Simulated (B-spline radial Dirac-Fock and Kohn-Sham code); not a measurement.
**Elastic and transport cross sections of curium for electrons**

The computed values come from a radial atomic solver: relativistic (Dirac) partial waves in the static field of the Dirac-Fock atom with Furness-McCarthy exchange, without polarisation or absorption potentials. σ_tr1 and σ_tr2 weight the cross section with 1 − P₁ and 1 − P₂ of cos θ; "backward" is the share scattered beyond 90°.

```csv
energy (eV),σ (a₀²),σ_tr1 (a₀²),σ_tr2 (a₀²),σ/σ_tr1,backward (%)
2760,8.62,1.06,1.10,8.10,5.2
3000,8.26,0.967,1.02,8.54,4.9
3080,8.16,0.938,0.995,8.69,4.8
3750,7.38,0.743,0.830,9.94,4.0
3920,7.21,0.704,0.796,10.3,3.9
5000,?,?,?,?,?
8460,4.78,0.260,0.367,18.4,1.7
10000,4.35,0.207,0.304,21.0,1.4
10500,4.24,0.193,0.288,21.9,1.4
10900,4.15,0.184,0.276,22.6,1.3
12600,3.82,0.150,0.233,25.4,1.1
12800,3.78,0.147,0.229,25.8,1.1
20000,2.92,0.0778,0.132,37.5,0.73
30000,2.29,0.0432,0.0782,53.0,0.48
```

Problem. Fill in the row for 5 keV.

Solution. σ = 6.35 a₀², σ_tr1 = 0.519 a₀², σ_tr2 = 0.632 a₀², σ/σ_tr1 = 12.2, backward 3.0 %. The ratio σ/σ_tr1 is roughly the number of elastic collisions that randomise the direction.
